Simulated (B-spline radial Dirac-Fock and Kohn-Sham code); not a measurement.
## K-line shifts caused by a second vacancy in Rf¹⁰⁺

System: the Rf¹⁰⁺ ion in the configuration [Rn] 5f8 (tabulated as the ground configuration, which this calculation does not bear out).

Input file task.json (cfg lists n, l and occupation; rrms is the nuclear radius in fm):

```json
{"items": [{
  "Z": 104,
  "q": 10,
  "cfg": [[1, 0, 2], [2, 0, 2], [2, 1, 6], [3, 0, 2], [3, 1, 6], [3, 2, 10], [4, 0, 2], [4, 1, 6], [4, 2, 10], [4, 3, 14], [5, 0, 2], [5, 1, 6], [5, 2, 10], [5, 3, 8], [6, 0, 2], [6, 1, 6]],
  "A": 267,
  "rrms": 5.9532,
  "do": ["binding", "quiet", "double"]
}]}
```

Command: `python xray_run.py task.json out`

Level of theory: Dirac-Fock (average of configuration) total-energy differences with a finite nucleus, the Breit interaction including its frequency dependence, and self-energy and vacuum-polarisation corrections; a B-spline atomic structure program. Each two-hole energy is an average over J within one jj subconfiguration, not an observable level; in light atoms, where LS coupling holds, the j-resolved values are not observed lines, and for a K spectator the Kα1 hypersatellite is nearly forbidden. Electron correlation is not included.

Lines without a spectator: Kα2 (K-L2) 126824.2 eV, Kα1 (K-L3) 133924.5 eV, Kβ3 (K-M2) 149062.4 eV, Kβ1 (K-M3) 150762.4 eV. Shifts in eV with one spectator hole (a dash: not computed, or left out as unreliable):

```tsv
spectator hole	Kα2	Kα1	Kβ3	Kβ1
K (1s)	+1773.9	+2078.1	+2353.7	+2427.8
L2 (2p1/2)	+272.2	+422.0	–	+675.4
L3 (2p3/2)	+117.9	+161.0	+351.6	–
M2 (3p1/2)	–	+76.0	+117.9	+143.3
M3 (3p3/2)	+21.46	–	+69.1	+75.9
M4 (3d3/2)	+4.95	+4.39	–	–
M5 (3d5/2)	-1.54	+5.50	–	–
```
